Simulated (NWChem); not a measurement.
System: AlNH₅Cl; SMILES of its parts N.[AlH2][Cl]

Input file for NWChem:

```
start job
memory heap 200 mb stack 900 mb global 1100 mb
geometry units angstroms noautoz
  Al    -0.818782    -0.390643     0.000000
  H     -1.524163    -0.730339     1.390264
  H     -1.524163    -0.730339    -1.390264
  Cl     0.423660     1.371262     0.000000
  N      0.714166    -1.762163     0.000000
  H      1.308477    -1.632789    -0.821271
  H      0.392419    -2.731914     0.000000
  H      1.308477    -1.632789     0.821271
end
basis spherical
  * library 6-31+g*
end
dft
  xc b3lyp
  iterations 150
end
tddft
  cis
  nroots 6
end
task tddft energy
```

Excerpt of the output:

```
             Northwest Computational Chemistry Package (NWChem) 7.3.0
             --------------------------------------------------------

 CS  symmetry detected

                             Geometry "geometry" -> ""
                             -------------------------

 Output coordinates in angstroms (scale by  1.889725989 to convert to a.u.)

  No.       Tag          Charge          X              Y              Z
 ---- ---------------- ---------- -------------- -------------- --------------
    1 Al                  13.0000    -0.81938852    -0.42949782     0.00000000
    2 H                    1.0000    -1.49109216    -0.83170418     1.39026400
    3 H                    1.0000    -1.49109216    -0.83170418    -1.39026400
    4 Cl                  17.0000     0.25831549     1.43772616     0.00000000
    5 N                    7.0000     0.83151452    -1.65649245     0.00000000
    6 H                    1.0000     1.41166008    -1.47380604    -0.82127100
    7 H                    1.0000     0.59895002    -2.65140546     0.00000000
    8 H                    1.0000     1.41166008    -1.47380604     0.82127100

 Effective nuclear repulsion energy (a.u.)     143.2210027773

      Symmetry information
      --------------------

 Group name             Cs
 Group number              2
 Group order               2
 No. of unique centers     6

                                 NWChem DFT Module
                                 -----------------

 Summary of "ao basis" -> "ao basis" (spherical)
 ------------------------------------------------------------------------------
       Tag                 Description            Shells   Functions and Types
 ---------------- ------------------------------  ------  ---------------------
 Al                         6-31+g*                 10       22   5s4p1d
 H                          6-31+g*                  2        2   2s
 Cl                         6-31+g*                 10       22   5s4p1d
 N                          6-31+g*                  8       18   4s3p1d

      Symmetry analysis of basis
      --------------------------

        a'         51
        a"         21

[...]

                                NWChem TDDFT Module
                                -------------------

            General Information
            -------------------
           No. of orbitals :     144
            Alpha orbitals :      72
             Beta orbitals :      72
        Alpha frozen cores :       0
         Beta frozen cores :       0
     Alpha frozen virtuals :       0
      Beta frozen virtuals :       0
         Spin multiplicity :       1
    Number of AO functions :      72
        Use of symmetry is : off
      Symmetry adaption is : on
         Schwarz screening :  0.10D-07

              XC Information
              --------------
                  B3LYP Method XC Potential
              Hartree-Fock (Exact) Exchange   0.20
                 Slater Exchange Functional   0.80 local
             Becke 1988 Exchange Functional   0.72 non-local
       Lee-Yang-Parr Correlation Functional   0.81
           VWN I RPA Correlation Functional   0.19 local

             TDDFT Information
             -----------------
          Calculation type : Tamm-Dancoff TDDFT
         Wavefunction type : Restricted singlets & triplets
          No. of electrons :      42
           Alpha electrons :      21
            Beta electrons :      21
              No. of roots :       6
          Max subspacesize :    5200
            Max iterations :     100
               Target root :       1
           Target symmetry : none
      Symmetry restriction : off
                 Algorithm : Optimal
        Davidson threshold :  0.10D-03

    6 smallest eigenvalue differences (eV)
--------------------------------------------------------
  No. Spin  Occ  Vir  Irrep   E(Occ)    E(Vir)   E(Diff)
--------------------------------------------------------
    1    1   21   22 a"       -0.271    -0.041     6.251
    2    1   20   22 a'       -0.296    -0.041     6.929
    3    1   19   22 a"       -0.312    -0.041     7.362
    4    1   21   23 a"       -0.271     0.004     7.501
    5    1   18   22 a'       -0.320    -0.041     7.586
    6    1   21   24 a'       -0.271     0.026     8.081
--------------------------------------------------------

  Entering Davidson iterations
  Restricted singlet excited states

  Iter   NTrls   NConv    DeltaV     DeltaE      Time
  ----  ------  ------  ---------  ---------  ---------
    1      6       0     0.42E-01   0.10+100        7.9
    2     12       0     0.83E-02   0.28E-02        7.9
    3     18       0     0.34E-02   0.17E-03        7.9
    4     24       1     0.54E-02   0.91E-04        8.0
    5     29       3     0.76E-02   0.89E-03        7.5
    6     32       5     0.27E-02   0.23E-03        6.7
    7     33       5     0.74E-03   0.20E-04        6.4
    8     34       5     0.21E-03   0.13E-05        9.4
    9     35       6     0.94E-04   0.80E-07        9.4
  ----  ------  ------  ---------  ---------  ---------
  Convergence criterion met

  Ground state a'       -760.487381063586 a.u.

  ----------------------------------------------------------------------------
  Root   1 singlet a"             0.200465492 a.u.                5.4549 eV
  ----------------------------------------------------------------------------
     Transition Moments    X  0.00000   Y -0.00000   Z -0.13753
     Dipole Oscillator Strength                    0.0025276545
     Electric Quadrupole                           0.0000000757
     Magnetic Dipole                               0.0000009443
     Total Oscillator Strength                     0.0025286744

[...]
```

Level: B3LYP/6-31+G* (spherical d), TDA. Structure relaxed at the PBE0/def2-SVP level. B3LYP is NWChem's, with the RPA form of VWN correlation.
